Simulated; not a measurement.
Reactions of C2H6GeO, SMILES `[CH3][GeH2][CH]=O`.

Gas-phase electronic energies from the program, PBE0-D4/def2-TZVP geometries. CBS: MP2 limit from def2 TZ/QZ plus the TZ coupled-cluster correction, frozen cores. This one scheme is used for every species. For Ge, Se outer-core shells are correlated without core-valence functions, which leaves a few kJ/mol of doubt a bond. Scalar relativity is left out up to krypton. One conformer a species, not always the lowest.

```
                                                                                         reaction  CCSD/CBS(def2) (kJ/mol)  CCSD(T)/CBS(def2) (kJ/mol)
                      `[CH3][GeH2][CH]=O` + `[SeH][SiH]1BS1` → `O=[CH][GeH2][SeH]` + `C[SiH]1BS1`                       -5                          -4
                                    `[CH3][GeH2][CH]=O` + `OC1=NC1` → `COC1=NC1` + `O=[CH][GeH3]`                       75                          75
                                          `[CH3][GeH2][CH]=O` + `CCSS` → `CCSSC` + `O=[CH][GeH3]`                       35                          34
                 `[CH3][GeH2][CH]=O` + `N[SiH2]B(F)F` → `[CH3][GeH]([NH2])[CH]=O` + `FB(F)[SiH3]`                       34                          33
                                 `[CH3][GeH2][CH]=O` + `O[SiH2]S` → `O=CS[SiH2]O` + `[CH3][GeH3]`                      -27                         -32
                                      `[CH3][GeH2][CH]=O` + `C[SeH]` → `[CH3][GeH2][Se]C` + `C=O`                      -82                         -82
                         `[CH3][GeH2][CH]=O` + `[NH2][Ge][SH]` → `O=[CH][GeH3]` + `C[S][Ge][NH2]`                       53                          51
                                        `[CH3][GeH2][CH]=O` + `CBF` → `C[BH][GeH2][CH3]` + `O=CF`                      138                         136
`[CH3][GeH2][CH]=O` + `[F][Al]1[CH2][SiH]1Cl` → `[CH3][GeH]([Cl])[CH]=O` + `[F][Al]1[CH2][SiH2]1`                       17                          18
                                       `[CH3][GeH2][CH]=O` + `O=CO` → `[CH3][GeH2][O]C=O` + `C=O`                      -65                         -65
```

Largest T1 diagnostic: 0.016, for `O=CO`.

Wall-clock times of runs on species here (4 to 13 atoms): PBE0-D4/def2-TZVP relaxation (28 runs), 3.7 s to 5.6 min each on 2 to 4 threads, plus one NVIDIA H100 GPU for one of the runs; PBE0-D4/def2-TZVP vibrational analysis (21 runs), 4 s to 7.1 min each on 2 to 4 threads. They ran on various AMD EPYC, Arm Neoverse and Intel Xeon processors (where recorded). Some hosts and some GPUs were shared with other jobs. The program was a development build.
